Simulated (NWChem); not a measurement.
```csv
,SMILES,formula,geometry optimised at
A,[Cl][Al]([SeH])[SeH],AlH2Se2Cl,PBE0/def2-SVP
B,F[Te][GeH3],GeH3TeF,PBE0/def2-SVP
C,[F][Ca][Cl],CaClF,PBE0/def2-SVP
D,F[SiH]([SiH3])[SiH3],Si3H7F,PBE0/def2-SVP
```

Rank by dipole moment, lowest first, as NWChem gives it at Hartree-Fock/def2-SVPD; def2 core potentials past Kr. Flexible species stand in one conformer each, which need not be the lowest.

D (1.53 D), A (2.03 D), B (3.13 D), C (3.94 D)
